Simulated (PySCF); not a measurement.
F$_{2}$O (SMILES FOF), singlet, at a GFN2-xTB geometry; HF/6-31G* (PySCF).

This input is right and runs as meant.

PySCF was given this input:
```python
from pyscf import gto, scf

mol = gto.Mole()
mol.atom = '''
F 
O  1 1.366064
F  2 1.366064 1 105.959424
'''
mol.basis = '6-31g*'
mol.charge = 0
mol.spin = 0
mol.verbose = 4
mol.build()

mf = scf.RHF(mol)
mf.kernel()
```

It converges to -273.44704 Eh.

Edit:
```diff
 O  1 1.366064
-F  2 1.366064 1 105.959424
+F  2 1.366064 1 1.849341
 '''
```

Task: What does the program do after this edit?

Result: The angle in row 3 of the Z-matrix is in radians. The run ends without an error, but with the wrong result: 496.74944 Eh against -273.44704 Eh for the correct input (770.20 Eh). Signs: nuclear repulsion 1027.95 Eh in place of 75.43 Eh.

Edit:
```diff
 mol.spin = 0
+mol.max_memory = 4
 mol.build()
```

Task: Predict the outcome of the edited job.

Result: max_memory was typed in GB, but PySCF reads MB. The program accepts it and gives the same energy as the correct input, -273.44704 Eh, so here the slip does no harm.

Edit:
```diff
 O  1 1.366064
-F  2 1.366064 1 105.959424
+F  2 105.959424 1 1.366064
 '''
```

Task: What does the program do after this edit?

Result: Distance and angle are swapped in row 3. The run doesn't converge: `SCF not converged.`.

Edit:
```diff
 mol.charge = 0
-mol.spin = 0
+mol.spin = 2
 mol.build()
-mf = scf.RHF(mol)
+mf = scf.UHF(mol)
 mf.kernel()
```

Task: What happens when this is run?

Result: The spin was typed as 2, another state of the same parity. The run ends without an error, but with the wrong result: -273.31671 Eh against -273.44704 Eh for the correct input (81.8 kcal/mol). Signs: electrons (alpha, beta) 14, 12 in place of 13, 13; <S^2> 2.08 in place of 0.00.
